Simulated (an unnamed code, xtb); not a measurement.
# Two isomers of C6H9B

We compare a, `C=C1C=C(C)BC1`, a singlet, with b, `C=CC1=CCBC1`, a singlet. Both are isolated molecules in the gas phase, relaxed with PBE-D3(BJ)/def2-SVP; the shapes shown needn't be the lowest conformers.

a (Å):

```yaml
atoms:
  - { symbol: C, position_ang: [-2.4836, -2.3529, -3.7696] }
  - { symbol: C, position_ang: [-1.9396, -2.2420, -2.5324] }
  - { symbol: C, position_ang: [-0.5090, -2.2924, -2.2510] }
  - { symbol: C, position_ang: [-0.1796, -2.1583, -0.9166] }
  - { symbol: C, position_ang: [1.2202, -2.1774, -0.3783] }
  - { symbol: C, position_ang: [-2.6800, -2.0482, -1.2193] }
  - { symbol: B, position_ang: [-1.5194, -1.9922, -0.1457] }
  - { symbol: H, position_ang: [-3.5729, -2.3068, -3.9249] }
  - { symbol: H, position_ang: [-1.8503, -2.4931, -4.6604] }
  - { symbol: H, position_ang: [0.2266, -2.4290, -3.0657] }
  - { symbol: H, position_ang: [1.3477, -2.9909, 0.3675] }
  - { symbol: H, position_ang: [1.4492, -1.2360, 0.1654] }
  - { symbol: H, position_ang: [1.9870, -2.3127, -1.1682] }
  - { symbol: H, position_ang: [-1.6577, -1.8461, 1.0555] }
  - { symbol: H, position_ang: [-3.3022, -1.1244, -1.2249] }
  - { symbol: H, position_ang: [-3.4039, -2.8718, -1.0241] }
```

b (Å):

```xyz
16

C    -2.6075   -2.4252   -3.8146
C    -1.4000   -2.7283   -3.2838
C    -0.9580   -2.3763   -1.9410
C     0.2657   -2.6919   -1.4236
C     0.4777   -2.2127   -0.0087
C    -1.8116   -1.6084   -0.9441
B    -0.8872   -1.4913    0.3274
H    -2.8748   -2.7237   -4.8395
H    -3.3662   -1.8689   -3.2415
H    -0.6717   -3.2878   -3.8979
H     1.0280   -3.2487   -1.9947
H     1.3535   -1.5283    0.1075
H     0.7040   -3.0346    0.7141
H    -1.1733   -0.9447    1.3767
H    -2.1309   -0.6073   -1.3214
H    -2.7775   -2.1179   -0.7118
```

Problem. Which of the two would you expect CCSD(T)/def2-SVP + ΔMP2/def2-TZVPP electronic energies to favour?

Solution. Structure a; the calculation gives E(b) − E(a) = +7.1 kcal/mol.

The same difference at several levels:

```json
{"level": "GFN2-xTB", "geometry": "GFN2-xTB", "E(b) − E(a) (kcal/mol)": "+6.5", "departure from the last row (kcal/mol)": "−0.7", "job, with rough time for the two": "optimisation"}
{"level": "HF/STO-3G", "geometry": "GFN2-xTB", "E(b) − E(a) (kcal/mol)": "+8.8", "departure from the last row (kcal/mol)": "+1.6", "job, with rough time for the two": "single point, 0.28 s"}
{"level": "r2SCAN-D4/def2-SVP", "geometry": "GFN2-xTB", "E(b) − E(a) (kcal/mol)": "+8.5", "departure from the last row (kcal/mol)": "+1.3", "job, with rough time for the two": "single point, 3 s"}
{"level": "PBE-D3(BJ)/def2-SVP", "geometry": "PBE-D3(BJ)/def2-SVP", "E(b) − E(a) (kcal/mol)": "+8.3", "departure from the last row (kcal/mol)": "+1.2", "job, with rough time for the two": "optimisation, 14 s"}
{"level": "HF/def2-SVP", "geometry": "PBE-D3(BJ)/def2-SVP", "E(b) − E(a) (kcal/mol)": "+7.4", "departure from the last row (kcal/mol)": "+0.3", "job, with rough time for the two": "part of the CCSD(T) run"}
{"level": "MP2/def2-SVP", "geometry": "PBE-D3(BJ)/def2-SVP", "E(b) − E(a) (kcal/mol)": "+8.3", "departure from the last row (kcal/mol)": "+1.2", "job, with rough time for the two": "part of the CCSD(T) run"}
{"level": "CCSD(T)/def2-SVP", "geometry": "PBE-D3(BJ)/def2-SVP", "E(b) − E(a) (kcal/mol)": "+7.6", "departure from the last row (kcal/mol)": "+0.5", "job, with rough time for the two": "single point"}
{"level": "CCSD(T)/def2-SVP + ΔMP2/def2-TZVPP", "geometry": "PBE-D3(BJ)/def2-SVP", "E(b) − E(a) (kcal/mol)": "+7.1", "departure from the last row (kcal/mol)": "", "job, with rough time for the two": "single point, 55 s"}
```

As drawn, both hold the same kinds of bond in the same numbers. Structure a has 1 methyl group, b 0.

The levels shown agree on the order. The largest departure from CCSD(T)/def2-SVP + ΔMP2/def2-TZVPP is that of HF/STO-3G, 1.6 kcal/mol. The last row adds to CCSD(T) the change of the MP2 difference between the two basis sets, here −0.5 kcal/mol.

With thermal terms from frequencies at re-optimised GFN2-xTB minima (ideal gas, soft modes damped towards free rotors, one conformer each, 298.15 K, 1 atm): on the last row, ΔE + ΔZPE = +6.7, ΔH = +6.5, ΔG = +7.1 kcal/mol.

The correlated steps freeze 7 core orbitals. Codes used: unnamed code, xtb 6.7.1; the last row on 4 threads of Arm Neoverse V2 on a shared host.
